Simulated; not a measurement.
C3H10SSi (`CCS[SiH2]C`), relaxed with RKS PBE-D4/def2-SVP from a rough embedded geometry. The force threshold is 0.03 eV/Å; the program also tests the step.

Total charge 0; spin multiplicity 1.

Start:

```xyz
15

C    -0.580   -2.646    0.209
C    -0.317   -1.195    0.433
S     1.068   -0.589   -0.622
Si    1.182    1.507    0.027
C    -0.213    2.434   -0.621
H    -1.411   -3.029    0.755
H     0.283   -3.267    0.385
H    -0.892   -2.804   -0.894
H    -1.254   -0.655    0.229
H    -0.079   -1.086    1.501
H     1.309    1.495    1.476
H     2.473    2.005   -0.568
H    -0.129    3.462   -0.397
H    -0.296    2.339   -1.727
H    -1.144    2.029   -0.188
```

```
step  energy (eV)  largest force (eV/Å)  largest move (Å)
   1  -21966.2328                 2.366             0.000
   2  -21966.5416                 0.960             0.084
   3  -21966.5802                 0.317             0.066
   4  -21966.5918                 0.080             0.050
   5  -21966.5925                 0.036             0.011
   6  -21966.5928                 0.013             0.018
   7  -21966.5932                 0.034             0.035
   8  -21966.5935                 0.029             0.042
```

End:

```xyz
15

C    -0.576   -2.690    0.189
C    -0.357   -1.192    0.376
S     1.102   -0.642   -0.631
Si    1.224    1.423   -0.017
C    -0.251    2.457   -0.586
H    -1.440   -3.030    0.795
H     0.317   -3.267    0.507
H    -0.782   -2.937   -0.873
H    -1.253   -0.621    0.055
H    -0.161   -0.950    1.442
H     1.338    1.500    1.486
H     2.498    1.924   -0.641
H    -0.117    3.515   -0.276
H    -0.348    2.421   -1.689
H    -1.195    2.088   -0.137
```

Hardware: 2 threads of an AMD EPYC 7R13 on a shared host. Wall time 20 s, peak host memory 0.23 GiB.
